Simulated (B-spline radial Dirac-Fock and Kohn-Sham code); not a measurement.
## What relativity does to the binding energies of Ac⁸⁰⁺

System: Ac⁸⁰⁺, configuration [He] 2s2 2p5.

Both columns are ΔSCF binding energies of the configuration average from a radial finite-basis atomic code: non-relativistic Hartree-Fock with a point nucleus, and Dirac-Fock with a finite nucleus and the Coulomb interaction alone, averaged over the two j levels with weights 2j+1.

```
shell  Hartree-Fock (eV)  Dirac-Fock (eV)  shift (eV)  shift (%)
   1s           102580.8         116155.8   +13575.08     +13.23
   2s            23904.1          27930.1    +4025.97     +16.84
   2p            23496.3          25086.6    +1590.30      +6.77
```

Relativity binds 1s, 2s, 2p more strongly, among those listed most of all 2s in relative terms.

Values without a named source are computed, but for edge energies of neutral atoms, which are taken from tables.
